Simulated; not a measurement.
Values are calculated unless marked as measured or tabulated.
Species: Mn II. Configuration: [Ar] 3d5 4s1. Code: a radial shooting solver on a logarithmic mesh with Libxc functionals. Model: scalar-relativistic Kohn-Sham, XLYP, spin-polarised, spherical densities, finite nucleus; open shells are filled with parallel spins first; Fermi nuclear charge, rms radius 3.7057 fm.

Local quantities along the radius. ELF = 1/(1 + alpha^2) is the electron localisation function; alpha = (tau - tau_W)/tau_unif compares the Pauli kinetic energy density with that of the uniform gas (summed over spins); 4 pi r^2 rho is in e/bohr; s = |grad rho|/(2 (3 pi^2)^(1/3) rho^(4/3)) is the reduced gradient. tau is taken from the large components.

| r (bohr) | ELF | alpha | 4 pi r^2 rho | s |
|---|---|---|---|---|
| 0.003005 | 1.000 | 0.01603 | 1.136 | 0.4595 |
| 0.003913 | 1.000 | 0.01673 | 1.824 | 0.4480 |
| 0.005136 | 1.000 | 0.01792 | 2.929 | 0.4424 |
| 0.006688 | 1.000 | 0.01974 | 4.555 | 0.4429 |
| 0.008778 | 0.999 | 0.02265 | 7.005 | 0.4495 |
| 0.01143 | 0.999 | 0.02709 | 10.31 | 0.4627 |
| 0.01488 | 0.999 | 0.03433 | 14.59 | 0.4838 |
| 0.01954 | 0.998 | 0.04735 | 19.78 | 0.5162 |
| 0.02544 | 0.995 | 0.07121 | 24.85 | 0.5611 |
| 0.03312 | 0.986 | 0.1204 | 28.73 | 0.6225 |
| 0.04348 | 0.946 | 0.2381 | 30.05 | 0.7029 |
| 0.05661 | 0.787 | 0.5198 | 28.20 | 0.7766 |
| 0.07372 | 0.447 | 1.112 | 24.77 | 0.7628 |
| 0.09676 | 0.275 | 1.625 | 23.21 | 0.5430 |
| 0.126 | 0.415 | 1.188 | 26.26 | 0.3195 |
| 0.1654 | 0.710 | 0.6394 | 31.75 | 0.3226 |
| 0.2153 | 0.829 | 0.4548 | 32.57 | 0.4697 |
| 0.2804 | 0.752 | 0.5749 | 25.23 | 0.6928 |
| 0.3681 | 0.303 | 1.518 | 15.10 | 0.8283 |
| 0.4793 | 0.194 | 2.037 | 11.66 | 0.3828 |
| 0.6241 | 0.610 | 0.7998 | 14.10 | 0.2332 |
| 0.8191 | 0.799 | 0.5015 | 14.44 | 0.4369 |
| 1.067 | 0.736 | 0.5992 | 10.01 | 0.6981 |
| 1.389 | 0.495 | 1.010 | 4.982 | 0.9996 |
| 1.823 | 0.281 | 1.601 | 2.115 | 1.207 |
| 2.374 | 0.308 | 1.499 | 1.016 | 1.293 |
| 3.116 | 0.452 | 1.101 | 0.4661 | 1.772 |
| 4.057 | 0.503 | 0.9933 | 0.1563 | 3.087 |
| 5.283 | 0.380 | 1.276 | 0.03070 | 6.458 |
| 6.934 | 0.120 | 2.708 | 0.002634 | 18.39 |

On this mesh the ELF has minima near r = 0.097, 0.42, 2.1 bohr, which separate the shells, and maxima near 0.22 (0.83), 0.82 (0.80), 4.1 (0.50).

Self-consistent cycle (total energy in hartree, residual of the potential): 1: -1157.978975, 2e+00; 2: -1158.551211, 1e+00; 3: -1158.732195, 3e-01; 4: -1158.733947, 2e-01; 5: -1158.739319, 1e-01; 6: -1158.741607, 4e-03; 7: -1158.741610, 3e-03; 8: -1158.741610, 2e-03; 9: -1158.741611, 2e-03; 10: -1158.741611, 3e-04; 11: -1158.741611, 5e-05; 12: -1158.741611, 5e-06; 13: -1158.741611, 2e-06; 14: -1158.741611, 1e-06; 15: -1158.741611, 5e-07; 16: -1158.741611, 8e-07; 17: -1158.741611, 2e-08; 18: -1158.741611, 7e-09; 19: -1158.741611, 9e-09; 20: -1158.741611, 4e-09.

Time and hardware: the calculation behind this took 0.22 s of wall time on one thread (processor not recorded).
